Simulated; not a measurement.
A set of 12 reactions (redistribution), with CCSD(T)/CBS values in kJ/mol:

```tsv
reaction	ΔE
`[OH][AlH][NH][SiH3]` + `F[SiH2]OC[SiH3]` → `[OH][AlH][CH2]O[SiH2]F` + `[SiH3]N[SiH3]`	54.5
`Cl[SiH2]S[SiH](Cl)Cl` + `C=C[SiH2][GeH3]` → `Cl[SiH2][GeH3]` + `C=C[SiH2]S[SiH](Cl)Cl`	-5.4
`CO[SiH](C#N)OC` + `[OH][AlH][CH2]F` → `CO[SiH](F)C#N` + `CO[CH2][AlH][OH]`	-58.1
`FC[B](Cl)[GaH2]` + `[F][GaH][O][SiH3]` → `[F][GaH][GaH2]` + `FCB(Cl)O[SiH3]`	-104.5
`CN([SiH3])[AsH2]` + `Cl[SiH2][SiH]1CO1` → `[AsH2][SiH]1CO1` + `CN([SiH3])[SiH2]Cl`	-142.0
`[GaH2][CH2][GeH3]` + `SS[SiH2]Cl` → `Cl[SiH2][S][GeH3]` + `S[CH2][GaH2]`	-49.6
`[F][In]([SH])[Br]` + `[SH][Al]([SH])[Cl]` → `[SH][In]([SH])[Br]` + `[F][Al]([SH])[Cl]`	-105.6
`N[SiH](S)CCl` + `OC=[Se]` → `N[SiH](O)S` + `ClCC=[Se]`	-116.6
`CC[SiH](O)[SiH3]` + `[F][Mg][O][SiH3]` → `O[SiH]([SiH3])O[SiH3]` + `C[CH2][Mg][F]`	55.3
`Cl[SiH2]O[SiH2]Cl` + `C[S][GeH3]` → `Cl[SiH2][S][GeH3]` + `CO[SiH2]Cl`	94.6
`[OH][Al]([F])[ZnH]` + `O[SiH2][SiH2][SeH]` → `[OH][Al]([F])[SeH]` + `O[SiH2][SiH2][ZnH]`	-40.2
`[F][In]([SH])[Br]` + `CC[Si]O` → `C[CH2][In]([F])[SH]` + `O[Si]Br`	-19.9
```

Computed with an electronic-structure code on PBE0-D4/def2-TZVP structures; ΔE is electronic, products minus reactants. CCSD(T)/CBS is the MP2 limit (def2-TZVPP, def2-QZVPP) plus CCSD(T) − MP2 in def2-TZVPP, frozen cores. This one scheme is used for every species. Functionals use def2-TZVPP. B3LYP here is the variant with VWN-RPA as its local correlation; programs differ in this. Elements past krypton have def2 core potentials. For As, Br, Ga, Ge, In, Mg, Se outer-core shells are correlated without core-valence functions, which leaves a few kJ/mol of doubt a bond. Scalar relativity is left out up to krypton. One conformer a species, not always the lowest. Close contacts that the SMILES don't draw, and that count in the energies: Ga···S 2.62 Å in `S[CH2][GaH2]`.

Give the mean, mean absolute and largest difference (level minus CCSD(T)/CBS, kJ/mol) for: PBE0-D4, B3LYP-D4, ωB97M-V, B2PLYP, PBE, r2SCAN, B3LYP, HF/def2-TZVPP, CCSD/def2-TZVPP, CCSD(T)/def2-TZVPP, HF/def2-QZVPP, MP2/def2-QZVPP, HF/CBS(def2), CCSD/CBS(def2). (Best estimate.)

Computed: 
```
             level  mean  mean absolute  largest
           PBE0-D4   0.8            5.4     20.9
          B3LYP-D4   1.0            5.2     14.5
           ωB97M-V  -0.1            4.0     12.5
            B2PLYP   0.5            2.4      4.9
               PBE   1.6            8.6     27.4
            r2SCAN   0.4            4.2     18.1
             B3LYP   1.1            5.3    -12.2
     HF/def2-TZVPP   2.4            6.3     19.3
   CCSD/def2-TZVPP   0.2            1.9     -4.2
CCSD(T)/def2-TZVPP   0.0            1.7      3.2
     HF/def2-QZVPP   2.7            6.4     20.0
    MP2/def2-QZVPP  -1.7            3.5     -5.9
      HF/CBS(def2)   2.7            6.5     20.1
    CCSD/CBS(def2)   0.2            1.6     -3.8
```

The largest T1 diagnostic in the set is 0.017, for `OC=[Se]` (customary mark 0.02).

CCSD(T)/CBS is a level of theory with its own doubt, and the functionals carry their triple-zeta basis error, so these figures describe this set and don't rank the functionals.

Wall-clock times of runs on species here (4 to 15 atoms): PBE0-D4/def2-TZVPP single point (46 runs), 1.1 to 10 s each on 2 to 4 threads, plus one NVIDIA H100 GPU for 5 of the runs; B97M-V/def2-TZVPP single point (33 runs), 2.7 to 22 s each on 2 to 4 threads; wB97M-V/def2-TZVPP single point (46 runs), 3.7 to 30 s each on 2 to 4 threads, plus one NVIDIA H100 GPU for 5 of the runs; MP2/def2-QZVPP single point (43 runs), 3.9 to 51 s each on 2 to 4 threads, plus one NVIDIA H100 GPU for 6 of the runs; PBE0-D4/def2-TZVP relaxation (46 runs), 13 s to 4.1 min each on 2 to 4 threads, plus one NVIDIA H100 GPU for 7 of the runs; PBE0-D4/def2-TZVP vibrational analysis (33 runs), 32 s to 6.2 min each on 2 to 4 threads, plus one NVIDIA H100 GPU for 2 of the runs. They ran on various AMD EPYC, Arm Neoverse and Intel Xeon processors (where recorded). Some hosts and some GPUs were shared, so the times are rough. The program was a development build.
